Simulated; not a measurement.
Spin states of SiH(SiH3), started from a rough parent molecule geometry. Each multiplicity (1, 3, 5) was relaxed separately from this start (or a copy with other small noise):

```xyz
6

Si    -0.4146     1.2316     1.1598
H      0.2000     2.4511     0.4809
Si     0.0555    -0.5077    -0.2065
H      0.7934    -0.5518    -1.4797
H     -1.2873    -1.0682    -0.6309
H      0.6531    -1.5550     0.6765
```

Charge 0. Energies are electronic, without zero-point terms. Only these multiplicities were tried. The multiplicity alone is fixed; the spatial state is the one that the search reached.

Task: Give the order of the spin states from CAM-B3LYP/def2-TZVP (unrestricted).

Result: Singlet < triplet < quintet. The singlet lies lowest; the triplet follows 12.9 kcal/mol above it.

```tsv
state	ΔE (kcal/mol)	<S²>	point group	bonding	Hessian
singlet	0.0	0.00	Cs	same bonds	minimum
triplet	12.9	2.00	Cs	same bonds	minimum
quintet	100.1	6.01	C1	complex of H3Si + HSi (closest contact Si···H 2.0 Å), [SiH3].[SiH]	minimum
```

- singlet: Bond lengths (Å): Si1–H2 1.517, Si1–Si3 2.384, Si3–H4 1.485, Si3–H5 1.485, Si3–H6 1.482; angles (°): H2–Si1–Si3 88.8, Si1–Si3–H4 109.5, Si1–Si3–H5 109.4, Si1–Si3–H6 114.2, H4–Si3–H5 108.1, H4–Si3–H6 107.8, H5–Si3–H6 107.8.
- triplet: Bond lengths (Å): Si1–H2 1.486, Si1–Si3 2.318, Si3–H4 1.481, Si3–H5 1.481, Si3–H6 1.477; angles (°): H2–Si1–Si3 121.8, Si1–Si3–H4 111.4, Si1–Si3–H5 111.4, Si1–Si3–H6 107.1, H4–Si3–H5 108.6, H4–Si3–H6 109.2, H5–Si3–H6 109.2.
- quintet: Bonds (Å): Si1–H2 1.507, Si3–H4 1.479, Si3–H5 1.478, Si3–H6 1.522; angles (°): H4–Si3–H5 113.2, H4–Si3–H6 107.8, H5–Si3–H6 108.0; closest contact between the pieces: Si1···H6 2.03.

quintet: On the way the run lingered on a plateau 2.80 kcal/mol above its end.
quintet: Which piece holds the spin is not read from the run.
